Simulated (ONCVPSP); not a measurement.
# Scattering properties, ONCV potential for Hg

Hg, optimised norm-conserving Vanderbilt (ONCV), made with ONCVPSP 4.0.1 (PBE, scalar-relativistic). Core [Kr] 4d10 4f14, reference 5s2 5p6 5d10 6s1 6p1. Waves: 5s+6s: rc 1.45 bohr, ncon 4, nbas 7, qcut 10.2 1/bohr, 2 projectors; 5p+6p: rc 1.85 bohr, ncon 5, nbas 9, qcut 6.1 1/bohr, 2 projectors; 5d: rc 1.25 bohr, ncon 5, nbas 9, qcut 8.8 1/bohr, local. Local part: the d channel. Core correction: Teter function, fcfact 5.75, rcfact 1.45.

The phase is arctan(r·R′/R) of the radial function R(r), unwrapped; energies in Ha, scanned from -6 to 5 Ha. A pole is an energy at which the radial function vanishes at the test radius. The pseudo phase is shifted by a multiple of π to meet the all-electron one at the reference energy, and phase errors are pseudo minus all-electron; the curves can meet again beyond the range given. Levels narrower than the energy grid can be missing from the lists of poles.

```
channel  radius (bohr)  reference energy (Ha)  poles, all-electron  poles, pseudo  unbroken range about the reference energy with phases within 0.05 rad  phase error 1 Ha above the reference energy (rad)
      s           1.47                  -0.31                -3.88          -3.88                                                        the whole range                                             -0.000
      p           1.87                  -0.08          -2.32, 4.88    -2.32, 4.20                                                              below 4.4                                             -0.007
      d           1.27                  -0.44                 3.73           3.56                                                        the whole range                                             -0.001
```

Phases in the s channel:

| E (Ha) | all-electron | pseudo |
| --- | --- | --- |
| -5.96 | 1.031 | 1.031 |
| -5.68 | 0.895 | 0.895 |
| -5.40 | 0.617 | 0.617 |
| -5.12 | -0.019 | -0.019 |
| -4.84 | -0.833 | -0.833 |
| -4.56 | -1.246 | -1.246 |
| -4.28 | -1.434 | -1.434 |
| -4.00 | -1.538 | -1.538 |
| -3.72 | -1.605 | -1.605 |
| -3.44 | -1.655 | -1.655 |
| -3.16 | -1.695 | -1.695 |
| -2.88 | -1.729 | -1.729 |
| -2.60 | -1.760 | -1.760 |
| -2.32 | -1.790 | -1.790 |
| -2.04 | -1.820 | -1.820 |
| -1.76 | -1.851 | -1.851 |
| -1.48 | -1.886 | -1.886 |
| -1.20 | -1.924 | -1.924 |
| -0.92 | -1.968 | -1.968 |
| -0.64 | -2.020 | -2.020 |
| -0.36 | -2.084 | -2.084 |
| -0.08 | -2.164 | -2.164 |
| 0.20 | -2.268 | -2.268 |
| 0.48 | -2.406 | -2.406 |
| 0.76 | -2.591 | -2.591 |
| 1.04 | -2.834 | -2.834 |
| 1.32 | -3.127 | -3.128 |
| 1.60 | -3.432 | -3.433 |
| 1.88 | -3.699 | -3.700 |
| 2.16 | -3.908 | -3.909 |
| 2.44 | -4.064 | -4.065 |
| 2.72 | -4.179 | -4.181 |
| 3.00 | -4.267 | -4.268 |
| 3.28 | -4.335 | -4.336 |
| 3.56 | -4.389 | -4.390 |
| 3.84 | -4.433 | -4.434 |
| 4.12 | -4.469 | -4.470 |
| 4.40 | -4.499 | -4.501 |
| 4.68 | -4.526 | -4.527 |
| 4.96 | -4.548 | -4.550 |

Cost: the ONCVPSP run behind this took 4.2 s (wall time) on one thread (processor not recorded).
